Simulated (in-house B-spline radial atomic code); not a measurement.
Spin-orbit splittings of orbital energies (j = l + 1/2 less j = l - 1/2) and ratios of mean radii (lower j over upper j) along the 34-electron series, configuration [Ar] 3d10 4s2 4p4. Computed with a B-spline radial code for spherical atoms: Dirac-Hartree-Fock, average of the configuration, finite nuclei.

```csv
ion,Z,splitting of 2p (eV),radius ratio of 2p,splitting of 4p (eV),radius ratio of 4p,splitting of 3d (eV),radius ratio of 3d
Fm66+,100,5869.93,0.77779,496.24,0.90306,279.99,0.95611
Md67+,101,6183.22,0.77217,524.91,0.90049,293.35,0.95517
No68+,102,6512.19,0.76644,555.07,0.89784,307.18,0.95422
Lr69+,103,?,?,?,?,?,?
Rf70+,104,7220.48,0.7546,620.17,0.89235,336.36,0.95229
Db71+,105,?,?,?,?,?,?
Sg72+,106,8002.6,0.74222,692.26,0.88656,367.63,0.95031
Bh73+,107,8423.94,0.73582,731.16,0.88355,384.07,0.9493
```

(1) Fill in the row of Lr69+.

(2) Fill in the row of Db71+.

(3) With what power of Z does the column «splitting of 3d (eV)» change over this range?

## Answers

(1) splitting of 2p (eV): 6857.55; radius ratio of 2p: 0.76059; splitting of 4p (eV): 586.79; radius ratio of 4p: 0.89513; splitting of 3d (eV): 321.52; radius ratio of 3d: 0.95326.

(2) splitting of 2p (eV): 7601.82; radius ratio of 2p: 0.74848; splitting of 4p (eV): 655.29; radius ratio of 4p: 0.88949; splitting of 3d (eV): 351.73; radius ratio of 3d: 0.9513.

(3) A fit of the logarithm of its size against log Z from Z = 100 to 107 has slope 4.67. An unscreened hydrogenic electron would give 4 at low Z; screening makes the apparent power larger near the neutral end, and relativity raises it again at high Z.

Cost: 8 timed runs behind this took 0.41 to 0.59 s of wall time each (median 0.53 s), on one thread (processor not recorded).
